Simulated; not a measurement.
Results at the PBE0-D4/def2-TZVP geometry: size of the dipole moment (B3LYP/def2-TZVPP) 2.58 D; HOMO energy (PBE0/def2-TZVPP) -9.33 eV; LUMO energy (PBE0/def2-TZVPP) -3.28 eV.

Problem. Which molecule gave them?
A. `[OH][Mo]([F])([F])([F])=[S]`
B. `[CH3][Mo](=[O])(=[O])[Cl]`
C. `[CH3][Mo](=[NH])(=[NH])[Cl]`
D. `[NH2][Mo](=[S])(=[S])[Cl]`

Solution. B. The others give `[CH3][Mo](=[NH])(=[NH])[Cl]`: 2.66, -8.02, -2.26; `[OH][Mo]([F])([F])([F])=[S]`: 2.24, -9.04, -3.86; `[NH2][Mo](=[S])(=[S])[Cl]`: 3.38, -7.40, -3.31.

B3LYP here is the variant with VWN-RPA as its local correlation; programs differ in this.

Wall times of runs on species here: PBE0-D4/def2-TZVP vibrational analysis (3 runs), 87 s to 2.6 min each. They ran on 2 to 4 threads of various AMD EPYC, Arm Neoverse and Intel Xeon processors, plus one NVIDIA H100 GPU for one of the runs. Shared hosts and GPUs; development build.
